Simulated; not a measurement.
Ligand-field states of NiI2(NCMe)2 (C4H6I2N2Ni) at its r2SCAN-D4/def2-SVP geometry (relaxed as a triplet).

```xyz
15

Ni    0.6743   -1.4357   -0.5308
I     3.1831   -1.2597   -0.7860
I    -1.0629   -3.2356   -0.8904
N     0.0100    0.0570   -1.5715
C    -0.3373    0.8481   -2.3439
C    -0.7619    1.8213   -3.3253
H    -1.0533    1.3063   -4.2536
H     0.0608    2.5180   -3.5461
H    -1.6254    2.3897   -2.9481
N     0.3599   -0.8478    1.2879
C     0.2423   -0.6504    2.4235
C     0.1029   -0.4213    3.8441
H     0.9503   -0.8777    4.3777
H    -0.8333   -0.8707    4.2083
H     0.0907    0.6584    4.0543
```

CASSCF(8,5) on the Ni 3d shell in def2-SVP, averaged with equal weights over 10 triplets and 15 singlets, then SC-NEVPT2; no spin–orbit coupling. The space holds no ligand orbitals and no second d shell, so covalent complexes are described poorly.

Q: Estimate the states' energies above the lowest.

A: 
| state | CASSCF (eV) | NEVPT2 (eV) |
| --- | --- | --- |
| triplet 1 | 0.00 | 0.00 |
| triplet 2 | 0.39 | 0.55 |
| triplet 3 | 0.45 | 0.64 |
| triplet 4 | 0.58 | 0.77 |
| triplet 5 | 0.76 | 1.02 |
| triplet 6 | 0.81 | 1.10 |
| triplet 7 | 0.97 | 1.34 |
| triplet 8 | 2.86 | 2.74 |
| triplet 9 | 2.91 | 2.76 |
| triplet 10 | 2.93 | 2.92 |
| singlet 1 | 2.14 | 1.96 |
| singlet 2 | 2.14 | 1.95 |
| singlet 3 | 2.49 | 2.48 |
| singlet 4 | 2.51 | 2.49 |
| singlet 5 | 2.56 | 2.54 |
| singlet 6 | 3.31 | 3.15 |
| singlet 7 | 3.40 | 3.26 |
| singlet 8 | 3.45 | 3.33 |
| singlet 9 | 3.53 | 3.62 |
| singlet 10 | 3.65 | 3.66 |
| singlet 11 | 3.76 | 3.78 |
| singlet 12 | 3.80 | 3.96 |
| singlet 13 | 3.81 | 3.89 |
| singlet 14 | 3.84 | 3.99 |
| singlet 15 | 8.02 | 7.33 |
The lowest NEVPT2 state is a triplet. It took 3.8 min on 2 threads of AMD EPYC 7R13 on a shared host, peak host memory 2 GiB.
